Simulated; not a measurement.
Reactions of `[F][Sn][Cl]`.

Gas-phase electronic energies from the program, PBE0-D4/def2-TZVP geometries. CCSD(T)/CBS is the MP2 limit (def2-TZVPP, def2-QZVPP) plus CCSD(T) − MP2 in def2-TZVPP, frozen cores. This one scheme is used for every species. Functionals use def2-TZVPP. B3LYP here is the variant with VWN-RPA as its local correlation; programs differ in this. def2 core potentials past Kr. For Br, Sn outer-core shells are correlated without core-valence functions, which leaves a few kJ/mol of doubt a bond. Scalar relativity is left out up to krypton. Each species was taken in one conformer, which may not be the lowest.

```tsv
reaction	CCSD(T)/CBS(def2) (eV)
`[F][Sn][Cl]` + `[OH][AlH][SiH2]O` → `[OH][Sn][F]` + `O[SiH2][AlH][Cl]`	0.33
`[F][Sn][Cl]` + H₂S → `[F][Sn][SH]` + HCl	?
`[F][Sn][Cl]` + CH₃OH → `C[O][Sn][Cl]` + H–F	?
`[F][Sn][Cl]` + `CNC` → `C[N](C)[Sn][F]` + HCl	0.77
`[F][Sn][Cl]` + `B[SiH2]F` → `[F][Sn][F]` + `B[SiH2]Cl`	0.58
`[F][Sn][Cl]` + `[Br][SnH]([Br])[Br]` → `[Cl][Sn][Br]` + `[F][SnH]([Br])[Br]`	0.10
`[F][Sn][Cl]` + CH₃SH → `C[S][Sn][F]` + HCl	0.35
```

Task: Fill in the missing values. (Estimate.)

Result: Computed: `[F][Sn][Cl]` + H₂S → `[F][Sn][SH]` + HCl: +0.36 eV; `[F][Sn][Cl]` + CH₃OH → `C[O][Sn][Cl]` + H–F: +0.25 eV.

Largest T1 diagnostic: 0.018, for `[OH][Sn][F]`.

Wall-clock times of runs on species here (2 to 11 atoms): PBE0-D4/def2-TZVPP single point (20 runs), 0.15 to 14 s each; PBE0-D4/def2-TZVP vibrational analysis (20 runs), 1.2 s to 4.9 min each. They ran on 2 to 4 threads of various AMD EPYC, Arm Neoverse and Intel Xeon processors (where recorded). Some hosts were shared, and the program was a development build.
